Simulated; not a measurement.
Reactions of `O[SiH](Cl)O[Si](O)(F)F`.

Computed with an electronic-structure code on PBE0-D4/def2-TZVP structures; ΔE is electronic, products minus reactants. CBS: MP2 limit from def2 TZ/QZ plus the TZ coupled-cluster correction, frozen cores. This one scheme is used for every species. Functionals use def2-TZVPP. def2 core potentials past Kr. For Br, Ge, Sn outer-core shells are correlated without core-valence functions, which leaves a few kJ/mol of doubt a bond. Scalar relativity is left out up to krypton. One conformer a species, not always the lowest.

| reaction | r2SCAN-D4 (eV) | CCSD(T)/CBS(def2) (eV) |
| --- | --- | --- |
| `O[SiH](Cl)O[Si](O)(F)F` + `C[O][SnH]([OH])[OH]` → `O[SiH](O)O[Si](O)(F)F` + `C[O][SnH]([OH])[Cl]` | -0.81 | -0.80 |
| `O[SiH](Cl)O[Si](O)(F)F` + `N[SiH](O)F` → `O[Si@H](F)N[Si@H](O)Cl` + `O[Si](O)(F)F` | 0.53 | 0.54 |
| `O[SiH](Cl)O[Si](O)(F)F` + HBr → `O[SiH](Cl)Br` + `O[Si](O)(F)F` | 0.36 | 0.38 |
| `O[SiH](Cl)O[Si](O)(F)F` + `O[SiH2]C[SiH](O)O` → `O[SiH2]C[Si](O)(F)F` + `O[SiH](O)O[SiH](O)Cl` | -0.13 | -0.13 |
| `O[SiH](Cl)O[Si](O)(F)F` + `O[SiH](O)C[SiH](O)Cl` → `O[Si@H](Cl)C[Si@H](O)Cl` + `O[SiH](O)O[Si](O)(F)F` | 0.07 | 0.06 |
| `O[SiH](Cl)O[Si](O)(F)F` + `C=C[SiH](O)[SiH](O)O` → `C=C[Si@H](O)[Si@@H](O)Cl` + `O[SiH](O)O[Si](O)(F)F` | -0.14 | -0.14 |
| `O[SiH](Cl)O[Si](O)(F)F` + `[NH2][GeH2][OH]` → `[OH][GeH2][NH][SiH](O)Cl` + `O[Si](O)(F)F` | 0.40 | 0.39 |
| `O[SiH](Cl)O[Si](O)(F)F` + CH₃OH → `CO[SiH](O)Cl` + `O[Si](O)(F)F` | 0.17 | 0.19 |

Largest T1 diagnostic: 0.014, for `C[O][SnH]([OH])[OH]`.

Wall-clock times of runs on species here (2 to 15 atoms): PBE0-D4/def2-TZVPP single point (20 runs), 0.5 to 11 s each on 2 to 4 threads, plus one NVIDIA H100 GPU for 10 of the runs; PBE0-D4/def2-TZVP vibrational analysis (8 runs), 3.5 s to 2.2 min each on 2 to 4 threads, plus one NVIDIA H100 GPU for one of the runs. They ran on various AMD EPYC, Arm Neoverse and Intel Xeon processors (where recorded). Some hosts and some GPUs were shared, so the times are rough. The program was a development build.
